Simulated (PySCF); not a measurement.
Ligand exchange on a metal centre used in film growth or etching (W Cl-CH3). Gas-phase values, no solvent. One relaxed conformer stands for each flexible species; it need not be the lowest.

Quantity: redistribution energy (mixed species minus the weighted end members), in kJ/mol.

A: 5 of 6 Cl replaced by CH3: [W(Cl)(CH3)5]
B: 2 of 6 Cl replaced by CH3: [W(Cl)4(CH3)2]
C: 3 of 6 Cl replaced by CH3: [W(Cl)3(CH3)3]
D: 1 of 6 Cl replaced by CH3: [W(Cl)5(CH3)]

Task: Put the candidates in order of redistribution energy (mixed species minus the weighted end members), lowest first, for PBE-D3(BJ)/def2-TZVP // PBE-D3(BJ)/def2-SVP (PySCF).

Result: C (-29.37 kJ/mol), A (-27.89 kJ/mol), B (-14.33 kJ/mol), D (6.68 kJ/mol)
